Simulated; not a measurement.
`C[O][W]([F])(=[S])=[S]` + NH₃ → `C[O][W]([NH2])(=[S])=[S]` + H–F  (ligand exchange at a W–F bond)

Computed with an electronic-structure code on PBE0-D4/def2-TZVP structures; ΔE is electronic, products minus reactants. CCSD(T)/CBS adds triple-zeta CCSD(T) − MP2 to the extrapolated MP2 energy (def2 sets, frozen cores). This one scheme is used for every species. DFT in def2-TZVPP. Elements past krypton have def2 core potentials. For W outer-core shells are correlated without core-valence functions, which leaves a few kJ/mol of doubt a bond. One conformer a species, not always the lowest.

CCSD(T)/CBS gives +8.6 kcal/mol.

Task: Another level gave +8.9 kcal/mol. Which?
A. BHLYP/def2-TZVPP
B. MP2/def2-TZVPP
C. CCSD(T)/def2-TZVPP
D. BLYP/def2-TZVPP

Result: C. CCSD(T)/def2-TZVPP 8.9, BLYP 15.4, BHLYP 12.5, MP2/def2-TZVPP 7.5 kcal/mol.

Largest T1 diagnostic among the species: 0.022, so the coupled-cluster value is less sure than usual.

At CCSD(T), def2-SVP lies +1.9 kcal/mol from the extrapolated value and def2-TZVPP +0.4 kcal/mol. From r2SCAN to r2SCAN0 (25 % exact exchange), in def2-TZVPP and without D4, ΔE moves by −1.9 kcal/mol.

CCSD(T)/CBS has its own doubt, a few kJ/mol and more with outer-core shells, so smaller differences from it don't rank the levels.

Wall-clock times of runs on species here (2 to 11 atoms): PBE0-D4/def2-TZVPP single point (4 runs), 0.15 to 4.3 s each; CCSD(T)/def2-TZVPP single point (4 runs), 0.25 s to 10 min each. They ran on 2 to 8 threads of AMD EPYC 7R13 or Arm Neoverse V1 (where recorded). Some hosts were shared, so the times are rough. The program was a development build.
